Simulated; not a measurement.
Abstraction of Cl: CCl3F + CH2Br → CCl2F + CH2BrCl

Species: CCl3F (trichlorofluoromethane) `FC(Cl)(Cl)Cl`, singlet; CH2Br `[CH2]Br`, doublet; CCl2F (dichlorofluoromethyl radical) `F[C](Cl)Cl`, doublet; CH2BrCl (bromochloromethane) `ClCBr`, singlet. A radical takes Cl: the energy is the difference in strength between two C–Cl bonds in different surroundings.

Shapes, held fixed at every level: PBE0-D4/def2-TZVP. Programs: an electronic-structure code. The zero-point and thermal change to 298 K, harmonic and unscaled (PBE0-D4/def2-TZVP), is +8.3 kJ/mol.

```
                level                   kind  ΔH(298 K) (kJ/mol)  less CCSD(T)/def2-TZVPP core time (sum over the molecules)
     SPW92/def2-TZVPP                    LDA               -21.0                     -4.1                              9.6 s
 r2SCAN-D4/def2-TZVPP               meta-GGA               -18.5                     -1.6                               39 s
  B3LYP-D4/def2-TZVPP          global hybrid               -24.1                     -7.2                               30 s
r2SCAN0-D4/def2-TZVPP          global hybrid               -20.1                     -3.2                               41 s
    B2PLYP/def2-TZVPP          double hybrid               -23.2                     -6.3                               33 s
       MP2/def2-TZVPP    perturbation theory               -15.7                     +1.2                                  –
        CCSD/def2-SVP  coupled cluster or CI               -11.7                     +5.2                                  –
   CCSD(T)/def2-TZVPP  coupled cluster or CI               -16.9                      0.0                            2.6 min
```

The highest level, CCSD(T)/def2-TZVPP, gives ΔH(298 K) = -16.9 kJ/mol; the levels span -24.1 to -11.7. The column of differences is taken from that level and isn't an error. No measured value is set beside it here. Open shells run unrestricted unless RO is named. Relativity is left out for Br unless named. Correlated rows may include outer-core shells of Br, which these sets cover unevenly. Core time is wall time times threads, on shared x86 and Arm servers, and rough.

Run times: 32 timed runs behind this (inputs of 4 to 5 atoms) needed 0.45 to 34 s of wall time each (median 3.2 s), on 2 to 4 threads of Arm Neoverse V1 or Arm Neoverse V2 (where recorded). Among them: CCSD(T)/def2-SVP single point (4 runs), 0.6 to 2.5 s each; B3LYP-D4/def2-TZVPP single point (4 runs), 1.4 to 3.2 s each; r2SCAN-D4/def2-TZVPP single point (4 runs), 1.9 to 4.4 s each; r2SCAN0-D4/def2-TZVPP single point (4 runs), 2 to 4.8 s each; CCSD(T)/def2-TZVPP single point (4 runs), 4.9 to 24 s each; PBE0-D4/def2-TZVP vibrational analysis (4 runs), 15 to 34 s each. The times give a sense of scale, and aren't a controlled comparison. Some hosts were shared with other jobs. The program was a development build.
